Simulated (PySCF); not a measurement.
Species: B(NMe3)F3, C3H9BF3N.
Cartesian coordinates in Å at the PBE0-D3(BJ)/def2-SVP level; atoms count from 1:
```
atom  x, y, z in Å
B1    -0.007   -0.002   -1.598
N2     0.000    0.000    0.078
C3     0.657    1.234    0.539
C4    -1.395   -0.048    0.544
C5     0.740   -1.185    0.543
H6     0.677    1.268    1.640
H7     0.105    2.094    0.144
H8     1.678    1.258    0.142
H9    -1.926    0.828    0.152
H10   -1.868   -0.953    0.146
H11   -1.432   -0.052    1.644
H12    0.249   -2.082    0.149
H13    1.761   -1.139    0.148
H14    0.760   -1.216    1.644
F15    1.316    0.034   -1.960
F16   -0.702    1.128   -1.948
F17   -0.641   -1.168   -1.947
```

Computed with PySCF 2.14.0, density-fitted response routines, TDDFT CAM-B3LYP/def2-SVPD, vertical, gas phase, core orbitals frozen in the response.

Frontier orbitals with the atoms that hold most of them (Löwdin shares over 4%, at most four atoms; ? is withheld):

```json
{"orbital": "HOMO-3", "ε (eV)": "-12.22", "atoms": "F15 39%, F17 21%, F16 13%, C4 6%"}
{"orbital": "HOMO-2", "ε (eV)": "-12.22", "atoms": "F16 36%, F17 28%, F15 9%, C5 6%"}
{"orbital": "HOMO-1", "ε (eV)": "-11.77", "atoms": "?"}
{"orbital": "HOMO", "ε (eV)": "?", "atoms": "?"}
{"orbital": "LUMO", "ε (eV)": "0.92", "atoms": "C5 12%, C3 12%, C4 12%, H14 10%"}
{"orbital": "LUMO+1", "ε (eV)": "1.86", "atoms": "C5 15%, C3 14%, H14 12%, H6 11%"}
{"orbital": "LUMO+2", "ε (eV)": "1.86", "atoms": "C4 19%, H11 14%, H10 10%, H9 10%"}
```

Task: Give the leading atoms of the HOMO.

Result: N2 (bonded to B and 3 C) 34%; B1 (bonded to 3 F and N) 9%; F15 (bonded to B) 9%; F16 (bonded to B) 9%. By element: nitrogen 34%, fluorine 18% or more, boron 9%.

Task: Which atoms hold the HOMO-1, and with what shares?

Result: F16 (bonded to B) 31%; F15 (bonded to B) 31%; F17 (bonded to B) 31%.

Task: What is the HOMO energy, and the HOMO–LUMO gap?

Result: ε(HOMO) = -10.96 eV; the gap is 11.89 eV (0.4368 hartree).

Within 0.005 eV of a neighbour in this list lie HOMO-3/HOMO-2 and LUMO+1/LUMO+2 (point group found: C3v); within a degenerate set the shares of single atoms can hang on how the components are chosen.

Task: The HOMO–LUMO gap is 11.89 eV. Where does the response calculation put the lowest singlet, and from which orbitals?

Result: S1 is at 9.09 eV (f = 0.054), 2.79 eV below the gap, made of HOMO→LUMO (95%). Without the coupling terms of the response equations the lowest excitation would equal the gap.

Task: Give energy, strength and leading configuration of S1 and S2, and follow the Löwdin shares of the leading atoms from the occupied to the empty orbital.

Result: 
- S1 (9.09 eV, f 0.054), HOMO→LUMO (95%): N2 34% → at most 11%, B1 9% → at most 11%, C5 at most 10% → 12%, C3 at most 10% → 12%
- S2 (10.09 eV, f 0.0000), HOMO-1→LUMO (74%): F16 31% → at most 11%, F15 31% → at most 11%, C5 at most 4% → 12%, C3 at most 4% → 12%

Orbitals of the list HOMO-3 to LUMO+2 that lie within 0.01 eV of each other are written together with a slash and their weights summed (≥ marks a lower bound); for degenerate orbitals outside that list single weights are arbitrary.


Run time: the TDDFT CAM-B3LYP/def2-SVPD run behind this (17 atoms in its input) took 2.1 min on one thread of Arm Neoverse V2, with a peak memory of 1.1 GiB. The host was shared with other jobs, which can slow a run.
